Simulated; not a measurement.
All-electron atom: Fe+ in [Ar] 3d6 4s0.5 5s0.5 (fractional occupations, a model configuration). Method: Dirac Kohn-Sham, PBE, spin-unpolarised, spherical densities, point nucleus; open shells fill j = l - 1/2 first; computed with a radial shooting solver on a logarithmic mesh with Libxc functionals.

Radial electron density D(r) = 4 pi r^2 rho(r):

r (bohr)  D(r) (e/bohr)
0.008419          7.319
0.01132           11.26
0.01522           16.46
0.02046           22.46
0.02729           27.91
0.03669           31.19
0.04933           30.56
0.06632           26.85
0.08917           24.40
0.1199            27.53
0.1599            33.57
0.215             33.57
0.289             23.56
0.3886            14.01
0.5225            14.17
0.7024            16.70
0.9369            13.02
1.26              6.474
1.693             2.446
2.277            0.8946
3.061            0.2974
4.083            0.1002
5.489            0.1054
7.38            0.08962
9.922           0.02480
13.34          0.001900

D(r) has 4 maxima, at r = 0.0407, 0.186, 0.691, 6.14 bohr, and minima at 0.0892, 0.442, 4.53 bohr, inside which lie 2.12, 10.66, 24.54 electrons.

Time and hardware: the run behind this needed 0.1 s (wall time) on one thread (processor not recorded).
